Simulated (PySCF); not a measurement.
H$_{3}$BCl$_{3}$N, singlet, at a GFN2-xTB geometry. Base run: HF/6-31G (PySCF).

PySCF was given this input:
```python
from pyscf import gto, scf, solvent

mol = gto.M(
    atom='''
B     0.054229   -0.037460   -0.052609
Cl    0.343587    1.744968   -0.296482
Cl    0.528869   -0.646994    1.597674
Cl   -1.584722   -0.605957   -0.610195
N     1.118449   -0.772598   -1.085050
H     1.018775   -1.786345   -1.008474
H     2.071883   -0.502434   -0.837145
H     0.917587   -0.480022   -2.042931
''',
    basis='6-31g',
    charge=0,
    spin=0,
    verbose=4,
)

mf = scf.RHF(mol)
mf.kernel()
```

The base run was repeated with changes; each row names its change, and settings that it needs were set with it.

```json
[
 {"change": "base", "ΔE vs base (kJ/mol)": "0.00", "dipole (D)": "7.33", "HOMO-LUMO gap (eV)": "15.42"},
 {"change": "model = IEF-PCM; solvent = water", "ΔE vs base (kJ/mol)": "-86.0", "dipole (D)": "8.61", "HOMO-LUMO gap (eV)": "17.42"},
 {"change": "model = SS(V)PE; solvent = dichloromethane", "ΔE vs base (kJ/mol)": "-71.8", "dipole (D)": "8.38", "HOMO-LUMO gap (eV)": "17.12"},
 {"change": "model = IEF-PCM; solvent = dichloromethane; vdw_scale = 1.0", "ΔE vs base (kJ/mol)": "(withheld)", "dipole (D)": "(withheld)", "HOMO-LUMO gap (eV)": "(withheld)"},
 {"change": "model = COSMO; solvent = dichloromethane", "ΔE vs base (kJ/mol)": "-72.1", "dipole (D)": "8.40", "HOMO-LUMO gap (eV)": "17.12"},
 {"change": "model = C-PCM; solvent = dichloromethane", "ΔE vs base (kJ/mol)": "-76.7", "dipole (D)": "8.47", "HOMO-LUMO gap (eV)": "17.23"},
 {"change": "model = IEF-PCM; solvent = dichloromethane; r_probe = 0.5", "ΔE vs base (kJ/mol)": "(withheld)", "dipole (D)": "(withheld)", "HOMO-LUMO gap (eV)": "(withheld)"},
 {"change": "model = IEF-PCM; solvent = dichloromethane; vdw_scale = 1.4", "ΔE vs base (kJ/mol)": "-50.9", "dipole (D)": "8.14", "HOMO-LUMO gap (eV)": "16.72"},
 {"change": "model = IEF-PCM; solvent = dichloromethane; lebedev_order = 41", "ΔE vs base (kJ/mol)": "-73.6", "dipole (D)": "8.42", "HOMO-LUMO gap (eV)": "17.16"},
 {"change": "model = IEF-PCM; solvent = dichloromethane; lebedev_order = 11", "ΔE vs base (kJ/mol)": "-71.5", "dipole (D)": "8.39", "HOMO-LUMO gap (eV)": "17.10"},
 {"change": "model = ddCOSMO; solvent = dichloromethane", "ΔE vs base (kJ/mol)": "(withheld)", "dipole (D)": "(withheld)", "HOMO-LUMO gap (eV)": "(withheld)"},
 {"change": "model = IEF-PCM; solvent = methanol", "ΔE vs base (kJ/mol)": "-83.6", "dipole (D)": "8.57", "HOMO-LUMO gap (eV)": "17.37"}
]
```

Task: Some entries are withheld; supply them.

Result: 
- model = IEF-PCM; solvent = dichloromethane; vdw_scale = 1.0, ΔE vs base (kJ/mol): -108.6
- model = IEF-PCM; solvent = dichloromethane; vdw_scale = 1.0, dipole (D): 8.74
- model = IEF-PCM; solvent = dichloromethane; vdw_scale = 1.0, HOMO-LUMO gap (eV): 17.58
- model = IEF-PCM; solvent = dichloromethane; r_probe = 0.5, ΔE vs base (kJ/mol): -39.0
- model = IEF-PCM; solvent = dichloromethane; r_probe = 0.5, dipole (D): 7.99
- model = IEF-PCM; solvent = dichloromethane; r_probe = 0.5, HOMO-LUMO gap (eV): 16.45
- model = ddCOSMO; solvent = dichloromethane, ΔE vs base (kJ/mol): -58.3
- model = ddCOSMO; solvent = dichloromethane, dipole (D): 8.27
- model = ddCOSMO; solvent = dichloromethane, HOMO-LUMO gap (eV): 16.90

The base is the gas phase, so ΔE is the electrostatic part of solvation at a fixed geometry, without cavity and dispersion terms.
